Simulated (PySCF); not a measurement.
Point-charge models of `[O+]#[C-]->[Pd](<-[PH3])(<-[PH3])<-[C-]#[O+]` (Pd(PH3)2(CO)2) against its computed dipole.

Coordinates (PBE0-D3(BJ)/def2-SVP, Å) and charges (e) from the PBE0/pcSseg-1 (def2-TZVP on Pd) density (PySCF):

| atom | x | y | z | Mulliken | ESP-fitted |
| --- | --- | --- | --- | --- | --- |
| Pd1 | -0.610 | 0.003 | -0.420 | -0.1923 | -0.8227 |
| P2 | -0.466 | 0.013 | 1.979 | -0.0854 | +0.3142 |
| H3 | 0.231 | 1.030 | 2.693 | +0.0673 | -0.0189 |
| H4 | 0.107 | -1.068 | 2.708 | +0.0680 | -0.0195 |
| H5 | -1.650 | 0.089 | 2.766 | +0.0752 | -0.0061 |
| P6 | 1.703 | -0.037 | -1.057 | -0.0821 | +0.3425 |
| H7 | 2.536 | -1.163 | -0.802 | +0.0688 | -0.0247 |
| H8 | 2.642 | 0.926 | -0.588 | +0.0669 | -0.0252 |
| H9 | 2.061 | 0.085 | -2.429 | +0.0757 | -0.0124 |
| C10 | -1.377 | 1.700 | -1.019 | +0.1827 | +0.3619 |
| O11 | -1.824 | 2.681 | -1.396 | -0.2137 | -0.2266 |
| C12 | -1.426 | -1.671 | -1.015 | +0.1826 | +0.3655 |
| O13 | -1.896 | -2.639 | -1.399 | -0.2138 | -0.2281 |

Task: Form Σ q r in debye for every column and set it beside the full dipole.

Result: The full density gives (2.90, -0.04, 2.10) D, 3.58 D in size; dipole vectors point from the negative to the positive end.

```csv
scheme,μx,μy,μz,size (D),share of the full size (%),angle to the full dipole (°)
Mulliken,3.39,-0.05,2.50,4.21,118,0
ESP-fitted,2.95,-0.03,2.14,3.64,102,0
```

Task: Which set comes closest?

Result: Length of the difference vector: ESP-fitted 0.06 D, Mulliken 0.63 D. Closest: ESP-fitted. The schemes that divide the density aren't constrained to reproduce the dipole.

Task: With the origin at the mean of the coordinates, (0.002, -0.004, 0.002) Å, which are the largest single terms, by size, of the Mulliken dipole along the direction of the full one?

Result: O13 +2.40, O11 +2.39, C12 -1.52, C10 -1.52, Pd1 +0.69 D; all 13 atoms together +4.21 D. The single terms depend on the origin, their sum doesn't.

Task: Give the size of the full dipole in other units.

Result: 3.58 D = 1.409 au = 0.746 e·Å = 11.95 × 10⁻³⁰ C·m.

Geometry: PBE0-D3(BJ)/def2-SVP; no solvent, vibrations or thermal averaging. Atoms past krypton carry effective core potentials; spin–orbit coupling is left out.

Run time: the PBE0/pcSseg-1 Pd:def2-TZVP NMR shielding run behind this (13 atoms in its input) needed 2.4 min (wall time) on one thread of Intel Xeon at 2.5 GHz, with a peak memory of 1.1 GiB. The host was shared with other jobs, which can slow a run.
